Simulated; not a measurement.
The numbers below are computed, except where a source is named.
Species: Md65+. Configuration: [Kr] (the NIST ground configuration).

Level of theory: Dirac Kohn-Sham, BLYP, spin-unpolarised, spherical densities, finite nucleus; Fermi nuclear charge, rms radius 5.89 fm (estimated from 0.836 A^(1/3) + 0.57 fm) (a radial shooting solver on a logarithmic mesh with Libxc functionals).

Energy parts (eV):
| part | energy |
|---|---|
| total | -875471.22 |
| kinetic | 1162703.41 |
| electron-nucleus | -2171096.55 |
| Hartree | 144008.81 |
| exchange-correlation | -11086.88 |

Orbitals (lengths in bohr, moments of r in powers of bohr; <r^-3> diverges for s and p1/2):
orbital,occ.,eigenvalue (eV),<r^-3>,<r^4>
1s1/2,2,-149837.4,-,1.173e-07
2s1/2,2,-32286.33,-,0.00001501
2p1/2,2,-31424.20,-,8.271e-06
2p3/2,4,-25252.59,50030,0.00001861
3s1/2,2,-11209.45,-,0.0005030
3p1/2,2,-10819.95,-,0.0004144
3p3/2,4,-9312.731,13500,0.0007247
3d3/2,4,-8723.016,2427,0.0004375
3d5/2,6,-8431.356,1762,0.0005089
4s1/2,2,-5378.122,-,0.007132
4p1/2,2,-5202.205,-,0.006752
4p3/2,4,-4684.137,4871,0.01018
4d3/2,0,-4424.065,885.7,0.008767
4d5/2,0,-4321.959,630.9,0.009700
4f5/2,0,-4030.084,180.3,0.006256
4f7/2,0,-3996.301,167.6,0.006546
5s1/2,0,-3147.026,-,0.05667
5p1/2,0,-3060.687,-,0.05656
5p3/2,0,-2829.481,2217,0.07863

The highest occupied level is 4p3/2 at -4684.1 eV. For comparison, the ionisation energy in NIST's Atomic Spectra Database is 4720 eV (theoretical). In exact Kohn-Sham theory the highest level is minus the ionisation energy, but local and semilocal functionals leave it too shallow, through self-interaction and a potential that decays too fast; potentials with the right tail come closer. The density falls to 0.001 e/bohr^3 at r = 0.72 bohr.

Timing: the calculation behind this took 0.09 s (wall time) on one thread (processor not recorded).
